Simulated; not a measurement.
Calculated with an electronic-structure code (gas phase, PBE0-D4/def2-TZVP geometries, no zero-point term in ΔE). CCSD(T)/CBS is the MP2 limit (def2-TZVPP, def2-QZVPP) plus CCSD(T) − MP2 in def2-TZVPP, frozen cores. This one scheme is used for every species. DFT in def2-TZVPP. B3LYP here is the variant with VWN-RPA as its local correlation; programs differ in this. One conformer a species, not always the lowest.

Consider the substitution at a C–Si bond: `N[SiH2]C(O)(F)F` + NH₃ → `NC(O)(F)F` + `N[SiH3]`.

`N[SiH2]C(O)(F)F`:

Cartesian coordinates in Å:
```
N -0.432 -0.235 1.875
Si -0.707 -0.660 0.247
C 0.500 0.181 -1.005
O 0.401 1.530 -0.965
F 0.262 -0.265 -2.282
F 1.801 -0.192 -0.758
H 0.361 -0.611 2.370
H -0.662 0.689 2.204
H -0.486 -2.114 0.072
H -2.065 -0.232 -0.161
H 1.027 1.910 -1.597
```

NH₃:

```xyz
4

N    -0.251   -0.097   -0.084
H     0.169    0.509   -0.778
H    -0.322    0.438    0.773
H     0.403   -0.850    0.088
```

`NC(O)(F)F`:

Cartesian coordinates in Å:
```
N 0.623 0.883 -0.484
C 0.083 -0.140 0.309
O -1.019 -0.731 -0.239
F 1.033 -1.083 0.529
F -0.240 0.363 1.527
H -0.062 1.613 -0.624
H 0.912 0.513 -1.380
H -1.332 -1.419 0.362
```

`N[SiH3]`:

Cartesian coordinates in Å:
```
N -0.437 0.540 0.809
Si 0.210 -0.420 -0.463
H -1.102 1.267 0.596
H 0.154 0.814 1.577
H -0.924 -0.901 -1.294
H 1.171 0.267 -1.377
H 0.927 -1.567 0.151
```

CCSD(T)/CBS gives +2.6 kcal/mol.

Problem. Another level gave +1.7 kcal/mol. Which?
A. B3LYP/def2-TZVPP
B. PBE0/def2-TZVPP
C. B3LYP-D4/def2-TZVPP
D. HF/def2-TZVPP

Solution. A. B3LYP 1.7, B3LYP-D4 2.8, PBE0 0.3, HF/def2-TZVPP -3.4 kcal/mol.

Largest T1 diagnostic among the species: 0.012.

From PBE to PBE0 (25 % exact exchange), in def2-TZVPP and without D4, ΔE moves by −2.0 kcal/mol. The D4 term adds +1.2 kcal/mol with B3LYP and +0.7 kcal/mol with PBE0; it sums over pairs of atoms, weighted by their polarisabilities, and B3LYP, whose exchange is more repulsive, gets the larger term.

CCSD(T)/CBS has its own doubt, a few kJ/mol and more with outer-core shells, so smaller differences from it don't rank the levels.

Wall times of runs on species here (4 to 11 atoms): PBE0-D4/def2-TZVPP single point (4 runs), 0.46 to 3.3 s each; B3LYP-D4/def2-TZVPP single point (4 runs), 0.83 to 5.5 s each; PBE0-D4/def2-TZVP relaxation (4 runs), 2.4 to 38 s each; MP2/def2-QZVPP single point (2 runs), 20 to 27 s each; CCSD(T)/def2-QZVPP single point (2 runs), 10 to 49 s each; CCSD(T)/def2-TZVPP single point (4 runs), 1.6 s to 5.4 min each. They ran on 2 to 4 threads of various AMD EPYC and Arm Neoverse processors. The hosts were shared, so the times are rough. The program was a development build.
